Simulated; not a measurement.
The structure below was handed to an optimiser as a first guess. [Ga(OH)2]+, start shape: linear.

```xyz
5

Ga     0.0000     0.0000     0.0000
O      0.0000     0.0000     1.8796
H     -0.8791     0.0000     2.2896
O      0.0000     0.0000    -1.8796
H      0.8791     0.0000    -2.2896
```
Charge +1, spin multiplicity 1.

Calculation: PBE/def2-TZVP, restricted.

After 6 energy evaluations the energy has fallen by 12.6 kcal/mol and the intended bonds are there, in a shape that is linear. The end point (C2h): first-order saddle, 185i cm⁻¹. The lowest imaginary mode moves mainly H3, H5. The symmetry of the start probably held the run here.
Followed downhill from there, the structure relaxes by a further 0.71 kcal/mol and now the bonds are those of the previous point, in a shape that is bent, 168° (now against before: sorted bond angles differing by up to 12°). The end point (C2): minimum.

Final distances Ga1–O2 1.720 Å, Ga1–O4 1.720 Å; angles at Ga1 168°.

Bonds are judged by distance (1.2 times the sum of covalent radii, 1.32 for bridging hydrogen, 1.5 where pieces are held stiffly; atoms across a flat four-ring of two O, N, S or halogen bridges, and doubly bridged s-block atoms, are not joined).
